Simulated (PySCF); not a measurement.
Predicted microwave data (PBE0-D3(BJ)/def2-SVP geometry optimisation, gas phase in PySCF 2.14.0) for one isomer of C5H3O3 (doublet):

* Rotational constants: A = 5357, B = 1706, C = 1294 MHz
* Dipole components: |μa| = 0.54 D, |μb| = 1.68 D, |μc| = 0.00 D
* Inertial defect: 0.00 u·Å²
* κ: -0.80

Problem. Which structure is it? (One computed conformer of each.)
A. `[O:1]=[C:2]([OH:3])[c:4]1[cH:5][c:6][cH:7][o:8]1` (doublet state) with O1–C2–O3–H 0°, O1–C2–C4–C5 180°
B. `[O:1]=[C:2]([OH:3])[c:4]1[c:5][cH:6][cH:7][o:8]1` (doublet state) with O1–C2–O3–H 0°, O1–C2–C4–C5 -179°
C. `[O]C(=O)C1=CC=CO1` [radical]

Solution. A. It is O=C(O)c1c[c]co1, an asymmetric top, point group Cs. The candidates at the same level (rigid rotor, commonest isotopes):

```
         SMILES  A (MHz)  B (MHz)  C (MHz)  μa (D)  μb (D)  μc (D)  Δ (u·Å²)  point group           rotor
[O]C(=O)c1ccco1     5677     1628     1265    4.57    0.67    0.00      0.00           Cs  asymmetric top
O=C(O)c1[c]cco1     5637     1625     1261    1.78    1.29    0.00     -0.02           Cs  asymmetric top
O=C(O)c1c[c]co1     5357     1706     1294    0.54    1.68    0.00      0.00           Cs  asymmetric top
```

`[O]C(=O)c1ccco1` has A 6 % too high; `O=C(O)c1[c]cco1` has A 5 % too high. In the right answer the mirror of this Cs structure is the ab plane, so μc vanishes by symmetry. No structure here is proved a minimum.

Run times: 3 timed runs behind this (PBE0-D3(BJ)/def2-SVP geometry optimisation; inputs of 11 atoms) took 1.7 to 10 min of wall time each, on one thread (processor not recorded).
